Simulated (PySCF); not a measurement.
C₂H₈BN, singlet, at a GFN2-xTB geometry. Base run: PBE/6-31G, TDA (PySCF).

PySCF was given this input:
```python
from pyscf import gto, scf, dft, tdscf

mol = gto.Mole()
mol.atom = '''
    B     0.23009661   -1.15901279   -0.98530633
    H    -0.46390492   -1.25965689   -1.92417169
    H     1.09557682   -1.92211890   -0.78073706
    N     0.02410800   -0.12143369   -0.10323388
    C     0.81351176    0.10431123    1.08568386
    C    -1.00859470    0.87833523   -0.25031104
    H     1.29552777    1.08718994    1.04720049
    H     0.18118947    0.07330953    1.97959569
    H     1.58091833   -0.65963152    1.17213212
    H    -1.68314641    0.86527244    0.61263757
    H    -0.56880812    1.87915284   -0.31975764
    H    -1.58609438    0.68570363   -1.14996756
'''
mol.basis = '6-31g'
mol.verbose = 4
mol.build()

mf = dft.RKS(mol)
mf.xc = 'pbe'
mf.kernel()
td = mf.TDA()
td.nstates = 5
td.kernel()
td.analyze()
```

Variants of this job, named by their change:

```json
[
 {"change": "base", "first excitation (eV)": "7.32", "oscillator strength of the first": "0.000", "second (eV)": "7.55", "core-seconds (rough)": "10"},
 {"change": "nstates = 15", "first excitation (eV)": "7.32", "oscillator strength of the first": "0.000", "second (eV)": "7.55", "core-seconds (rough)": "20"},
 {"change": "functional = bhandhlyp", "first excitation (eV)": "8.01", "oscillator strength of the first": "0.000", "second (eV)": "8.17", "core-seconds (rough)": "20"},
 {"change": "functional = m062x", "first excitation (eV)": "7.59", "oscillator strength of the first": "0.000", "second (eV)": "7.89", "core-seconds (rough)": "40"},
 {"change": "basis = 6-31G*", "first excitation (eV)": "7.27", "oscillator strength of the first": "0.000", "second (eV)": "7.46", "core-seconds (rough)": "20"},
 {"change": "guess vectors = 13 for 5 states", "first excitation (eV)": "7.32", "oscillator strength of the first": "0.000", "second (eV)": "7.55", "core-seconds (rough)": "20"},
 {"change": "functional = lc_wpbe", "first excitation (eV)": "7.79", "oscillator strength of the first": "0.000", "second (eV)": "8.28", "core-seconds (rough)": "20"},
 {"change": "functional = wb97x", "first excitation (eV)": "7.80", "oscillator strength of the first": "0.000", "second (eV)": "8.13", "core-seconds (rough)": "20"},
 {"change": "functional = hf", "first excitation (eV)": "8.58", "oscillator strength of the first": "0.000", "second (eV)": "8.74", "core-seconds (rough)": "1"},
 {"change": "functional = blyp", "first excitation (eV)": "7.37", "oscillator strength of the first": "0.000", "second (eV)": "7.54", "core-seconds (rough)": "10"}
]
```

An iterative solver can miss low states, so a row lists the states that it found.
